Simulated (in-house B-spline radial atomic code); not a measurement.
# The neptunium ion Np³⁺: [Xe] 4f14 5d9 5f4 6s2 6p6 10p1 (an excited or competing configuration)

All numbers are computed (Dirac-Hartree-Fock, average of configuration; Fermi nucleus of rms radius 5.74355 fm) with a radial B-spline atomic code at the basis-set limit, not measured.

Z_r = [3n² - l(l+1)]/(2<r>); Z_e = n√(-2ε); the last column is Slater's effective charge. Values are occupation-weighted means over j. An effective charge above Z reflects the relativistic contraction of the inner shells.

```json
{"shell": "1s", "electrons": "2", "ε (eV)": "-119580", "<r> (bohr)": "0.01344", "Z_r": "111.61", "Z_e": "93.75", "Slater": "92.70"}
{"shell": "2s", "electrons": "2", "ε (eV)": "-22653", "<r> (bohr)": "0.05559", "Z_r": "107.93", "Z_e": "81.61", "Slater": "88.85"}
{"shell": "2p", "electrons": "6", "ε (eV)": "-19131", "<r> (bohr)": "0.05189", "Z_r": "96.36", "Z_e": "75.00", "Slater": "88.85"}
{"shell": "3s", "electrons": "2", "ε (eV)": "-5857", "<r> (bohr)": "0.1447", "Z_r": "93.32", "Z_e": "62.24", "Slater": "81.75"}
{"shell": "3p", "electrons": "6", "ε (eV)": "-4852.7", "<r> (bohr)": "0.1483", "Z_r": "84.30", "Z_e": "56.66", "Slater": "81.75"}
{"shell": "3d", "electrons": "10", "ε (eV)": "-3835.2", "<r> (bohr)": "0.1366", "Z_r": "76.88", "Z_e": "50.37", "Slater": "71.85"}
{"shell": "4s", "electrons": "2", "ε (eV)": "-1580.3", "<r> (bohr)": "0.3143", "Z_r": "76.37", "Z_e": "43.11", "Slater": "65.25"}
{"shell": "4p", "electrons": "6", "ε (eV)": "-1242.5", "<r> (bohr)": "0.3361", "Z_r": "68.43", "Z_e": "38.22", "Slater": "65.25"}
{"shell": "4d", "electrons": "10", "ε (eV)": "-858.45", "<r> (bohr)": "0.3513", "Z_r": "59.78", "Z_e": "31.77", "Slater": "53.85"}
{"shell": "4f", "electrons": "14", "ε (eV)": "-473.84", "<r> (bohr)": "0.3469", "Z_r": "51.88", "Z_e": "23.61", "Slater": "42.45"}
{"shell": "5s", "electrons": "2", "ε (eV)": "-399.12", "<r> (bohr)": "0.6557", "Z_r": "57.19", "Z_e": "27.08", "Slater": "35.35"}
{"shell": "5p", "electrons": "6", "ε (eV)": "-289.12", "<r> (bohr)": "0.7305", "Z_r": "49.97", "Z_e": "23.05", "Slater": "35.35"}
{"shell": "5d", "electrons": "9", "ε (eV)": "-158.97", "<r> (bohr)": "0.8574", "Z_r": "40.24", "Z_e": "17.09", "Slater": "22.20"}
{"shell": "6s", "electrons": "2", "ε (eV)": "-95.962", "<r> (bohr)": "1.425", "Z_r": "37.88", "Z_e": "15.93", "Slater": "12.70"}
{"shell": "6p", "electrons": "6", "ε (eV)": "-64.68", "<r> (bohr)": "1.679", "Z_r": "31.57", "Z_e": "13.08", "Slater": "12.70"}
{"shell": "5f", "electrons": "4", "ε (eV)": "-46.964", "<r> (bohr)": "1.241", "Z_r": "25.38", "Z_e": "9.29", "Slater": "14.95"}
{"shell": "10p", "electrons": "1", "ε (eV)": "-5.4157", "<r> (bohr)": "14.94", "Z_r": "9.98", "Z_e": "6.31", "Slater": "4.00"}
```

The least bound orbital is 10p3/2 at -5.341 eV, and it is also the most diffuse (<r> = 15.14 bohr). The part-filled 5d shell lies below the filled 6p shell in orbital energy.

Spin-orbit splittings of the orbital energies (j = l + 1/2 above j = l - 1/2 when positive): 2p 4044 eV, 3p 943.9 eV, 3d 188.9 eV, 4p 250.5 eV, 4d 46.26 eV, 4f 12.01 eV, 5p 60.27 eV, 5d 9.238 eV, 6p 11.73 eV, 5f 1.051 eV, 10p 0.2228 eV.

For the 1s electron the small component carries 13.1 % of the norm, the zero-frequency Breit interaction raises the level by 530.7 eV, self-energy by 365.8 eV, and vacuum polarisation lowers it by 92.7 eV.

Timing: the run behind this took 3.6 s of wall time on one thread (processor not recorded).
